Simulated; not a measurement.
Species: the rhenium ion Re12+. Configuration: [Kr] 4d10 4f12.75 5s2 5p2 6s0.25 (fractional occupations, a model configuration). All-electron calculation, scalar-relativistic Kohn-Sham, AM05, spin-polarised, spherical densities, finite nucleus; open shells are filled with parallel spins first (spin-orbit coupling, left out, can overturn this in heavy ions); Fermi nuclear charge, rms radius 5.3698 fm. Program: a radial shooting solver on a logarithmic mesh with Libxc functionals.

Unscreened Slater integrals over Kohn-Sham orbitals (hartree). They are taken over the spin-up orbitals. Empty in this configuration: 5d.

integral      value
F0(6s,6s)   0.51550
F0(6s,5p)   0.60741
G1(6s,5p)  0.063644
F0(6s,4f)   0.67197
G3(6s,4f)  0.035986
F0(6s,5s)   0.61911
G0(6s,5s)  0.041764
F0(6s,5d)   0.58751
G2(6s,5d)   0.10908
F0(5p,5p)   0.86156
F2(5p,5p)   0.47066
F0(5p,4f)    1.0416
F2(5p,4f)   0.35082
G2(5p,4f)   0.13724
G4(5p,4f)   0.11793
F0(5p,5s)   0.89952
G1(5p,5s)   0.61187
F0(5p,5d)   0.79672
F2(5p,5d)   0.42234
G1(5p,5d)   0.52212
G3(5p,5d)   0.33219
F0(4f,4f)    1.6882
F2(4f,4f)   0.83884
F4(4f,4f)   0.53408
F6(4f,4f)   0.38652
F0(4f,5s)    1.1223
G3(4f,5s)   0.16363
F0(4f,5d)   0.92854
F2(4f,5d)   0.27445
F4(4f,5d)   0.13977
G1(4f,5d)  0.095913
G3(4f,5d)  0.094601
G5(4f,5d)  0.077100
F0(5s,5s)   0.94555
F0(5s,5d)   0.82403
G2(5s,5d)   0.37319
F0(5d,5d)   0.74772
F2(5d,5d)   0.40348
F4(5d,5d)   0.27760

Derived for the open shells (J is the average intra-shell exchange parameter used in DFT+U). 4f: F4/F2 = 0.637, F6/F2 = 0.461, J = (286 F2 + 195 F4 + 250 F6)/6435 = 0.06848 hartree. 5p: J = F2/5 = 0.09413 hartree.

Cost: the run behind this needed 0.37 s (wall time) on one thread (processor not recorded).
